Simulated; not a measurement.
The numbers below are computed, except where a source is named.
Rb I, 37 electrons, occupied as [Kr] 5s1.

Code: a radial shooting solver on a logarithmic mesh with Libxc functionals. Model: Dirac Kohn-Sham, OLYP, spin-unpolarised, spherical densities, finite nucleus; Fermi nuclear charge, rms radius 4.2036 fm.

Energy parts (eV):
| part | energy |
|---|---|
| total | -81162.735 |
| kinetic | 83474.333 |
| electron-nucleus | -195964.292 |
| Hartree | 34106.619 |
| exchange-correlation | -2779.395 |

Orbitals (lengths in bohr, moments of r in powers of bohr; r(max) is where P^2 peaks):
| orbital | occ. | eigenvalue (eV) | r(max) | <r^2> |
|---|---|---|---|---|
| 1s1/2 | 2 | -15026.09 | 0.02629 | 0.002188 |
| 2s1/2 | 2 | -2009.215 | 0.1497 | 0.03722 |
| 2p1/2 | 2 | -1822.690 | 0.1173 | 0.02845 |
| 2p3/2 | 4 | -1761.921 | 0.1207 | 0.02987 |
| 3s1/2 | 2 | -298.6825 | 0.4511 | 0.2988 |
| 3p1/2 | 2 | -231.8000 | 0.4405 | 0.3054 |
| 3p3/2 | 4 | -222.6520 | 0.4494 | 0.3177 |
| 3d3/2 | 4 | -105.7058 | 0.3910 | 0.3333 |
| 3d5/2 | 6 | -104.1458 | 0.3937 | 0.3380 |
| 4s1/2 | 2 | -31.9586 | 1.263 | 2.411 |
| 4p1/2 | 2 | -16.6184 | 1.410 | 3.321 |
| 4p3/2 | 4 | -15.7382 | 1.438 | 3.472 |
| 5s1/2 | 1 | -1.9638 | 4.404 | 34.45 |

The highest occupied level is 5s1/2 at -1.964 eV. The electron density at the nucleus is 5.491e+04 e/bohr^3. The density falls to 0.001 e/bohr^3 at r = 4.45 bohr. Summed over all electrons, <r^2> = 65.90 bohr^2, which gives a Langevin (diamagnetic) susceptibility term of -52.2 x 10^-6 cm^3/mol. For comparison, the ionisation energy in NIST's Atomic Spectra Database is 4.177 eV (measured). In exact Kohn-Sham theory the highest level is minus the ionisation energy, but local and semilocal functionals leave it too shallow, through self-interaction and a potential that decays too fast; potentials with the right tail come closer.

Beside tabulated values, note that spin-unpolarised runs miss the spin-polarisation part of the exchange energy of open shells.

Time and hardware: the calculation behind this took 0.09 s of wall time on one thread (processor not recorded).
